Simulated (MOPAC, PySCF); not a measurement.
C$_{4}$H$_{8}$Si, SMILES `C=[SiH]C1CC1` (C–Si–C–C torsion 0°), neutral singlet in the gas phase. 

Cartesian coordinates (Å):
SMILES: [SiH](=C)C1CC1
```xyz
13

C      2.2986     0.3473    -0.3100
Si     1.1901    -0.3948     0.7429
C     -0.6313    -0.1328     0.7023
C     -1.2491     0.7911    -0.3159
C     -1.4565    -0.6739    -0.4518
H      2.0142     1.0838    -1.0528
H      3.3555     0.1085    -0.2730
H      1.6456    -1.3715     1.7597
H     -1.1295    -0.1661     1.6666
H     -2.0829     1.3992     0.0121
H     -0.5882     1.2805    -1.0209
H     -2.4311    -1.0804    -0.2110
H     -0.9353    -1.1909    -1.2482
```
Charge 0, multiplicity 1.

All levels are single points at this geometry (PBE0-D3(BJ)/def2-TZVP); Pople sets use spherical d functions. Orbital energies aren't observables, and empty levels follow the basis.

BP86/6-31G* in PySCF gives gap (eV) = 3.82.

**Question.** Estimate the gap (eV) from each of these levels: PBE-D3(BJ)/def2-TZVP in PySCF; PBE0-D3(BJ)/def2-TZVP in PySCF; ωB97X-D3(BJ)/def2-TZVP in PySCF; B3LYP/3-21G in PySCF; B3LYP/6-311+G** in PySCF; B3LYP/LANL2DZ in PySCF; SVWN5/6-31G* in PySCF; HF/6-31G* in PySCF; AM1 in MOPAC; PM3 in MOPAC; PM6 in MOPAC; PM7 in MOPAC.

**Answer.** 
```tsv
level	gap (eV)
PBE-D3(BJ)/def2-TZVP in PySCF	3.65
PBE0-D3(BJ)/def2-TZVP in PySCF	5.44
ωB97X-D3(BJ)/def2-TZVP in PySCF	9.70
B3LYP/3-21G in PySCF	5.45
B3LYP/6-311+G** in PySCF	5.02
B3LYP/LANL2DZ in PySCF	5.26
SVWN5/6-31G* in PySCF	3.78
HF/6-31G* in PySCF	11.08
AM1 in MOPAC	8.65
PM3 in MOPAC	7.99
PM6 in MOPAC	7.93
PM7 in MOPAC	8.47
```
